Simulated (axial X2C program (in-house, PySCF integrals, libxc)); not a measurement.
**Levels of AlAt⁻ by electron attachment to AlAt (EOM-EA-CCSD)**

Calculated with an in-house all-electron X2C program for linear molecules (integrals from PySCF): two-component X2C with atomic mean-field Coulomb and Gaunt terms, Gaussian nuclei, basis At dyall-acv3z, Al dyall-av3z with contracted cores.

R = 2.792 Å (1.045 times 2.672 Å, the PBE0 minimum at charge 0 for the lowest determinant).

Levels of AlAt⁻ obtained by attaching an electron to AlAt:

```tsv
Ω	binding energy (eV)	above lowest (cm⁻¹)	attached spinor	one-particle weight
1/2	0.464	0	80% Al pπ, 9% At dπ	0.94
3/2	0.382	661	77% Al pπ, 10% At dπ	0.94
1/2	-0.354	6593	78% Al pσ, 7% Al sσ	0.98
1/2	-0.558	8243	83% Al sσ	0.98
3/2	-0.768	9934	96% Al pπ	0.99
1/2	-0.772	9971	96% Al pπ	0.99
1/2	-1.366	14764	53% Al pσ, 17% At pσ, 12% At sσ	0.97
```

Question: What is the splitting of the first π pair in the table, and is it regular or inverted?

Answer: E(3/2) − E(1/2) = 661 − 0 = 661 cm⁻¹ at EOM-EA-CCSD: regular, Ω = 1/2 lower. Splittings at this level can be off by ten to twenty per cent.

Negative binding energies belong to unbound states, resonances or levels that the basis set holds; within some tenths of an eV of zero the sign is not settled.

This point took 11 s on 1 thread of Intel(R) Xeon(R) 6975P-C (Granite Rapids) (shared host).

Reference electrons by ω block (each with its −ω partner): 1/2: 29, 3/2: 14, 5/2: 5, 7/2: 1. 10 electrons of AlAt correlated (inner shells frozen), 92 natural virtual spinors (a truncated set); levels can be off by some tenths of an eV. Roots sought by Ω: (1/2: 5, 3/2: 4, 5/2: 2, 7/2: 1); rows need 60 % one-particle weight and stop where some Ω has no more roots. Missing are any skipped roots, higher Ω and states of a further excitation; these come out far too high here and may in truth be low or lowest. T1 of the reference 0.016 (Lee–Taylor). Number of frozen shells: At 5 s, 4 p, 3 d, 1 f; Al 2 s, 1 p.
